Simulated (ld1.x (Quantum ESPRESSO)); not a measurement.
# PBE PAW dataset for V (Z = 23), scalar-relativistic all-electron reference.

```
Element                 : V
Generator               : ld1.x (Quantum ESPRESSO) 7.5
Type                    : PAW
Functional              : PBE
Relativity              : scalar-relativistic
Frozen core             : [Ar]
Valence charge          : 5
Reference configuration : 3d3 4s1.5 4p0 (charge +0.5)
Partial waves           : 4s (bound): rcut 1.60, rcutus 2.00 bohr; 4s channel at -0.2 Ry: rcut 1.60, rcutus 2.00 bohr; 4p (bound, empty): rcut 3.20, rcutus 3.95 bohr; 4p channel at 0.9 Ry: rcut 3.20, rcutus 3.95 bohr; 3d (bound): rcut 1.20, rcutus 1.50 bohr; 3d channel at 2.4 Ry: rcut 1.20, rcutus 1.50 bohr
Local potential         : all-electron potential smoothed inside 1.30 bohr (lloc = -2)
Core correction         : Bessel-smoothed model core, default radius (core density twice the valence density)
Augmentation charge     : BESSEL, radius 1.00 bohr
```

Does this generation succeed?

No. ld1.x (Quantum ESPRESSO) 7.5 stopped with "run_pseudo: Errors in PS-KS equation": the pseudo-atom solver did not find the valence states with the expected number of nodes, which is the usual sign of a ghost state. Before that it printed "Warning: n=1, l=0 expected 0 nodes, found 1".

The calculation behind this lasted 1.5 s of wall time on one thread (processor not recorded).
